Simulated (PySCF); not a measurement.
At⁷¹⁺ (astatine, charge +71) across methods

[Ne] 3s2 3p2, high-spin 3P determinant. All numbers are calculated (PySCF 2.14, scalar relativity by spin-free X2C-1e, in an uncontracted even-tempered set (17 s from 23 bohr⁻², ratio 2.5; 12 p from 30 bohr⁻², ratio 2.5; 4 d from 110 bohr⁻², ratio 2.7; 4 f from 170 bohr⁻², ratio 2.7)).

```json
{"method": "r2SCAN", "E (hartree)": "-16482.36", "mean ε 3s α (eV)": "-9511.2", "mean ε 3s β (eV)": "-9470.7", "mean ε 3p α (eV)": "-8793.4", "Σ⟨r²⟩ (bohr²)": "0.1428", "⟨S²⟩": "2.000"}
{"method": "PBE0", "E (hartree)": "-16482.30", "mean ε 3s α (eV)": "-9525.2", "mean ε 3s β (eV)": "-9485.0", "mean ε 3p α (eV)": "-8806.0", "Σ⟨r²⟩ (bohr²)": "0.1427", "⟨S²⟩": "2.000"}
{"method": "PW91", "E (hartree)": "-16483.82", "mean ε 3s α (eV)": "-9502.6", "mean ε 3s β (eV)": "-9471.9", "mean ε 3p α (eV)": "-8788.7", "Σ⟨r²⟩ (bohr²)": "0.1427", "⟨S²⟩": "2.000"}
{"method": "UHF", "E (hartree)": "-16480.18966", "mean ε 3s α (eV)": "-9593.9", "mean ε 3s β (eV)": "-9525.8", "mean ε 3p α (eV)": "-8859.1", "Σ⟨r²⟩ (bohr²)": "0.1428", "⟨S²⟩": "2.000"}
{"method": "LDA", "E (hartree)": "-16469.01", "mean ε 3s α (eV)": "-9496.0", "mean ε 3s β (eV)": "-9467.2", "mean ε 3p α (eV)": "-8784.2", "Σ⟨r²⟩ (bohr²)": "0.1428", "⟨S²⟩": "2.000"}
{"method": "BP86", "E (hartree)": "-16484.61", "mean ε 3s α (eV)": "-9502.6", "mean ε 3s β (eV)": "-9472.6", "mean ε 3p α (eV)": "-8788.6", "Σ⟨r²⟩ (bohr²)": "0.1427", "⟨S²⟩": "2.000"}
{"method": "PBE", "E (hartree)": "-16482.82", "mean ε 3s α (eV)": "-9501.8", "mean ε 3s β (eV)": "-9470.7", "mean ε 3p α (eV)": "-8787.8", "Σ⟨r²⟩ (bohr²)": "0.1427", "⟨S²⟩": "2.000"}
```

Spin-orbit coupling is strong in this species (close to jj coupling), so the high-spin LS determinant is a model state, not a physical level.
